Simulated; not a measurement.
All-electron atom: U V in [Rn] 5f2 (the NIST ground configuration). Method: scalar-relativistic Kohn-Sham, PBE, spin-polarised, spherical densities, finite nucleus; open shells are filled with parallel spins first (spin-orbit coupling, left out, can overturn this in heavy ions); Fermi nuclear charge, rms radius 5.8571 fm; computed with a radial shooting solver on a logarithmic mesh with Libxc functionals.

Unscreened Slater integrals over Kohn-Sham orbitals (hartree). They are taken over the spin-up orbitals. Empty in this configuration: 6d.

\begin{tabular}{lr}
integral & value \\ \hline
F0(5f,5f) & 0.68663 \\
F2(5f,5f) & 0.34449 \\
F4(5f,5f) & 0.22492 \\
F6(5f,5f) & 0.16497 \\
F0(5f,6p) & 0.57622 \\
F2(5f,6p) & 0.26849 \\
G2(5f,6p) & 0.18642 \\
G4(5f,6p) & 0.13771 \\
F0(5f,6s) & 0.64680 \\
G3(5f,6s) & 0.21587 \\
F0(5f,5d) & 0.80588 \\
F2(5f,5d) & 0.37865 \\
F4(5f,5d) & 0.24213 \\
G1(5f,5d) & 0.44371 \\
G3(5f,5d) & 0.27376 \\
G5(5f,5d) & 0.19515 \\
F0(5f,6d) & 0.45925 \\
F2(5f,6d) & 0.17303 \\
F4(5f,6d) & 0.097220 \\
G1(5f,6d) & 0.10193 \\
G3(5f,6d) & 0.079507 \\
G5(5f,6d) & 0.060947 \\
F0(6p,6p) & 0.52149 \\
F2(6p,6p) & 0.28747 \\
F0(6p,6s) & 0.56333 \\
G1(6p,6s) & 0.35638 \\
F0(6p,5d) & 0.63116 \\
F2(6p,5d) & 0.21721 \\
G1(6p,5d) & 0.065521 \\
G3(6p,5d) & 0.062788 \\
F0(6p,6d) & 0.43456 \\
F2(6p,6d) & 0.21743 \\
G1(6p,6d) & 0.24015 \\
G3(6p,6d) & 0.15305 \\
F0(6s,6s) & 0.62335 \\
F0(6s,5d) & 0.73070 \\
G2(6s,5d) & 0.12894 \\
F0(6s,6d) & 0.45387 \\
G2(6s,6d) & 0.12554 \\
F0(5d,5d) & 1.0210 \\
F2(5d,5d) & 0.54194 \\
F4(5d,5d) & 0.36924 \\
F0(5d,6d) & 0.48577 \\
F2(5d,6d) & 0.12109 \\
F4(5d,6d) & 0.054379 \\
G0(5d,6d) & 0.023009 \\
G2(5d,6d) & 0.030341 \\
G4(5d,6d) & 0.026136 \\
F0(6d,6d) & 0.38575 \\
F2(6d,6d) & 0.21057 \\
F4(6d,6d) & 0.14332 \\
\end{tabular}

Derived for the open shells (J is the average intra-shell exchange parameter used in DFT+U). 5f: F4/F2 = 0.653, F6/F2 = 0.479, J = (286 F2 + 195 F4 + 250 F6)/6435 = 0.02854 hartree.

Time and hardware: the run behind this took 0.46 s on one thread (processor not recorded).
